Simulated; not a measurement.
The neptunium ion Np16+, configuration [Xe] 4f14 5d9. All-electron calculation, scalar-relativistic Kohn-Sham, LB94 model potential, spin-polarised, spherical densities, finite nucleus; open shells are filled with parallel spins first (spin-orbit coupling, left out, can overturn this in heavy ions); Fermi nuclear charge, rms radius 5.7436 fm. Program: a radial shooting solver on a logarithmic mesh with Libxc functionals.

Unscreened Slater integrals over Kohn-Sham orbitals (cm^-1). They are taken over the spin-up orbitals.

| integral | value |
|---|---|
| F0(5d,5d) | 242350 |
| F2(5d,5d) | 129480 |
| F4(5d,5d) | 88945 |
| F0(5d,5p) | 256470 |
| F2(5d,5p) | 135380 |
| G1(5d,5p) | 169550 |
| G3(5d,5p) | 107530 |
| F0(5d,5s) | 267180 |
| G2(5d,5s) | 120090 |
| F0(5p,5p) | 274370 |
| F2(5p,5p) | 148140 |
| F0(5p,5s) | 288510 |
| G1(5p,5s) | 191090 |
| F0(5s,5s) | 306240 |

Derived for the open shells (J is the average intra-shell exchange parameter used in DFT+U). 5d: Racah B = F2/49 - 5 F4/441 = 1634 cm^-1, C = 35 F4/441 = 7059 cm^-1, C/B = 4.32, F4/F2 = 0.687, J = (F2 + F4)/14 = 15600 cm^-1.

Cost: the run behind this needed 0.53 s on one thread (processor not recorded).
